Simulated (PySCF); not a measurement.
Isomers of [C3H8B]- (charge -1). Method used: PBE0-D3(BJ)/def2-SVP geometry optimisation, gas phase (PySCF). One conformer each; no zero-point energy, no entropy. No frequencies were run at this level. Point groups hold within 0.08 Å.

Task: Order them by energy at this level, lowest first, and give relative energies in kJ/mol.
A. `[BH3-:1][CH2:2][CH:3]=[CH2:4]` (charge -1) with B1–C2–C3–C4 115°
B. `[CH2:1]=[CH:2][BH2-:3][CH3:4]` (charge -1) with C1–C2–B3–C4 -125°

Result: B (0.0), A (18.0).

Neighbours under 21 kJ/mol apart (C=C[BH2-]C and [BH3-]CC=C) can change places with a better method, another conformer or zero-point energy.

```json
{"SMILES": "C=C[BH2-]C", "E (Eh)": "-143.69100", "E rel (kJ/mol)": "0.0", "dipole about centre of mass (D)": "2.84", "point group": "C1", "A, B, C (MHz)": "21249, 3704, 3565"}
{"SMILES": "[BH3-]CC=C", "E (Eh)": "-143.68415", "E rel (kJ/mol)": "18.0", "dipole about centre of mass (D)": "6.40", "point group": "C1", "A, B, C (MHz)": "20457, 4050, 3933"}
```

Task: How do the relative energies change in single points at PBE0/pcSseg-1 (no added dispersion term) on the same geometries?

Result: 
```
    SMILES  PBE0-D3(BJ)/def2-SVP (kJ/mol)  PBE0/pcSseg-1 (kJ/mol)  shift
C=C[BH2-]C                            0.0                     0.0    0.0
[BH3-]CC=C                           18.0                    20.2   +2.2
```

Each column counts from its own lowest isomer. The order is unchanged; the largest shift is 2.2 kJ/mol.

Wall time of the runs with 12 atoms in the input: PBE0/pcSseg-1 NMR shielding (2 runs), 5.8 to 6.4 s each; PBE0-D3(BJ)/def2-SVP geometry optimisation (2 runs), 13 to 14 s each. They ran on one thread (processor not recorded). Each time covers all that its run computed.
